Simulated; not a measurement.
Results of a calculation; reference values are marked as such.
U+, configuration [Rn] 5f3 7s2 (the NIST ground configuration). Level of theory: Dirac Kohn-Sham, PBE, spin-unpolarised, spherical densities, finite nucleus; open shells are shared between the two j in proportion to 2j + 1; Fermi nuclear charge, rms radius 5.8571 fm (a radial shooting solver on a logarithmic mesh with Libxc functionals).

Spin-orbit splittings of the eigenvalues, e(l+1/2) - e(l-1/2), with zeta = 2 splitting/(2l+1) and mean radii in bohr:

shell	occ.	splitting (eV)	zeta (eV)	<r> j=l-1/2	<r> j=l+1/2
2p	6	3827	2551	0.04577	0.05599
3p	6	881.6	587.7	0.1382	0.1566
3d	10	178.9	71.58	0.1351	0.1405
4p	6	229.8	153.2	0.3183	0.3548
4d	10	42.29	16.91	0.3516	0.3626
4f	14	11.01	3.147	0.3521	0.3575
5p	6	54.29	36.20	0.6950	0.7741
5d	10	8.053	3.221	0.8683	0.8964
5f	3	0.8480	0.2423	1.442	1.486
6p	6	8.964	5.976	1.644	1.876
6d	0	0.6267	0.2507	2.809	2.942
7p	0	1.020	0.6797	4.476	5.029

Cost: the calculation behind this took 0.2 s of wall time on one thread (processor not recorded).
